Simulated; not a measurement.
`F[B]([ZnH])CCl` + `CO[SiH2]F` → `F[SiH2][O][ZnH]` + `CB(F)CCl`  (redistribution)

Isolated molecules relaxed with PBE0-D4/def2-TZVP; ΔE leaves out vibrations. CBS: MP2 limit from def2 TZ/QZ plus the TZ coupled-cluster correction, frozen cores. Functionals use def2-TZVPP. Scalar relativity is left out up to krypton. Each species was taken in one conformer, which may not be the lowest.

`F[B]([ZnH])CCl`:

Cartesian coordinates in Å:
```
F -0.951 1.703 0.402
B -0.175 0.678 0.057
Zn 0.747 0.607 -1.825
C -0.129 -0.519 1.094
Cl -1.169 -1.685 0.197
H 1.443 0.542 -3.215
H 0.838 -0.998 1.235
H -0.605 -0.328 2.056
```

`CO[SiH2]F`:

Z-matrix (Å, degrees):
```
C
O 1 1.412
H 1 1.094 2 110.6
H 1 1.091 2 108.3 3 119.2
H 1 1.096 2 111.7 3 -121.3
Si 2 1.623 1 125.2 3 82.5
F 6 1.598 2 111.1 1 -70.1
H 6 1.474 2 106.8 1 172.1
H 6 1.483 2 110.6 1 47.2
```

`F[SiH2][O][ZnH]`:

Cartesian coordinates in Å:
```
F 0.723 -0.001 1.779
Si 0.674 0.824 0.402
O -0.231 0.054 -0.673
Zn -1.237 -1.382 -0.943
H 0.098 2.150 0.732
H 2.076 0.938 -0.066
H -2.103 -2.583 -1.231
```

`CB(F)CCl`:

Z-matrix (Å, degrees):
```
C
B 1 1.556
H 1 1.091 2 112.7
H 1 1.098 2 108.0 3 -117.7
H 1 1.091 2 112.6 3 124.6
F 2 1.331 1 119.4 3 -153.2
C 2 1.579 1 124.0 3 26.7
Cl 7 1.800 2 101.7 1 -83.4
H 7 1.089 2 115.1 1 31.7
H 7 1.089 2 114.8 1 161.2
```

| level | ΔE (eV) |
| --- | --- |
| PBE-D4 | -2.08 |
| CCSD/def2-TZVPP | -2.32 |

Q: What does CCSD(T)/CBS give? (Best estimate.)

A: the program gave: -2.32 eV. The listed levels differ from it by 0.24, 0.00 eV.

Largest T1 diagnostic among the species: 0.015.

From PBE to PBE0 (25 % exact exchange), in def2-TZVPP and without D4, ΔE moves by −0.10 eV.

CCSD(T)/CBS has its own doubt, a few kJ/mol, so smaller differences from it don't rank the levels.

Wall-clock times of runs on species here (7 to 10 atoms): PBE-D4/def2-TZVPP single point (4 runs), 1.8 to 3 s each on 2 to 4 threads; PBE0-D4/def2-TZVPP single point (4 runs), 2.1 to 3.6 s each on 2 to 4 threads; CCSD(T)/def2-TZVPP single point (2 runs), 97 to 99 s each on 2 to 4 threads; PBE0-D4/def2-TZVP vibrational analysis (2 runs), 86 s to 2.1 min each on 2 threads. They ran on various AMD EPYC and Arm Neoverse processors (where recorded). Some hosts were shared with other jobs. The program was a development build.
